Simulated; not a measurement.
A made-up structure of C2H3SSi (charge -1), singlet:

C1  (-1.030, 1.177, -0.157)
Si2  (0.073, -0.133, -0.076)
C3  (1.671, -0.886, 0.072)
S4  (0.152, -2.137, -0.579)
H5  (-2.031, 1.061, -0.556)
H6  (-0.761, 2.159, 0.218)
H7  (0.380, -3.471, -0.711)
(Å)

It is relaxed with PBE-D4/def2-SVPD and then PBE0-D4/def2-TZVPD. Atoms count as bonded within 1.22 times the sum of their covalent radii (H–H: 0.88 Å). The end point is not checked to be a true minimum.

Does its bonding change? (A judgement: the text doesn't fix the answer.)

The calculation gives: Yes. Formed: none; broken: Si2–S4.

Where it ends: The first stage lowers the energy by 2.97 eV in 24 steps. It ends as C₂H₃SSi ([CH2][Si][C][SH]), total charge -1:
C1  (-0.998, 1.463, -0.108)
Si2  (-0.646, -0.134, 0.493)
C3  (0.366, -1.326, -0.256)
S4  (0.369, -2.870, -0.793)
H5  (-0.710, 1.840, -1.086)
H6  (-1.573, 2.142, 0.513)
H7  (1.646, -3.346, -0.553)
(Å)

Labels in which every atom is bracketed show which atoms are joined, not bond orders.

For scale, one of the runs: PBE0-D4/def2-TZVPD relaxation, 190 basis functions, launched by `dft run in.yaml --threads 2 --pin off --events-out ev --progress --plain --max-ram 4352MiB`. The run took about 57 s on 2 CPU threads of an Intel Xeon 6975P-C (shared host).
